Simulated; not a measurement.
Someone proposes this structure and relaxes it. C2H8Ge2 (intended: SMILES C=[CH][GeH2][GeH3]), torsions set: C1-C2-Ge3-Ge4 = 180 deg, C2-Ge3-Ge4-H10 = 120 deg.

```xyz
12

C     -2.4545    -0.5548    -0.0294
C     -1.1318    -0.7108    -0.0017
Ge     0.0372     0.8157    -0.0206
Ge     2.3105     0.0710     0.0394
H     -3.1046    -1.4235    -0.0184
H     -2.8966     0.4359    -0.0631
H     -0.7029    -1.7071     0.0319
H     -0.2054     1.6355    -1.3134
H     -0.2506     1.7014     1.2183
H      3.0487     0.5729    -1.2277
H      2.3454    -1.4780     0.0823
H      3.0045     0.6419     1.3023
```
Charge 0, spin multiplicity 1.

Question: Does this structure survive relaxation with PBE/def2-TZVP, restricted as run, and what comes out?

Answer: After 7 energy evaluations the energy has fallen by 1.54 kcal/mol and the intended bonds are there. The end point (Cs): saddle of order 2, 80i, 67i cm⁻¹. The set torsions now read -180, 120°. The lowest imaginary mode moves mainly H6, H7. The symmetry of the start probably held the run here.
Pushed off the saddle, the structure relaxes by a further 2.05 kcal/mol and now the bonds are those of the previous point (now against before: another conformation, C–C–Ge–Ge torsions 115° against 180°). The end point (C1): minimum. The set torsions now read 115, 177°.

Final geometry:
Bonds (Å): C1–C2 1.338, C1–H5 1.094, C1–H6 1.094, C2–Ge3 1.954, C2–H7 1.095, Ge3–Ge4 2.443, Ge3–H8 1.553, Ge3–H9 1.551, Ge4–H10 1.549, Ge4–H11 1.549, Ge4–H12 1.548; angles (°): C2–C1–H5 121.8, C2–C1–H6 122.1, H5–C1–H6 116.1, C1–C2–Ge3 123.6, C1–C2–H7 119.1, Ge3–C2–H7 117.3, C2–Ge3–Ge4 111.1, C2–Ge3–H8 109.9, C2–Ge3–H9 108.3, Ge4–Ge3–H8 108.6, Ge4–Ge3–H9 110.2, H8–Ge3–H9 108.7, Ge3–Ge4–H10 110.9, Ge3–Ge4–H11 110.4, Ge3–Ge4–H12 110.7, H10–Ge4–H11 108.1, H10–Ge4–H12 108.4, H11–Ge4–H12 108.2.

Bonds are judged by distance (1.2 times the sum of covalent radii, 1.32 for bridging hydrogen, 1.5 where pieces are held stiffly; atoms across a flat four-ring of two O, N, S or halogen bridges, and doubly bridged s-block atoms, are not joined).
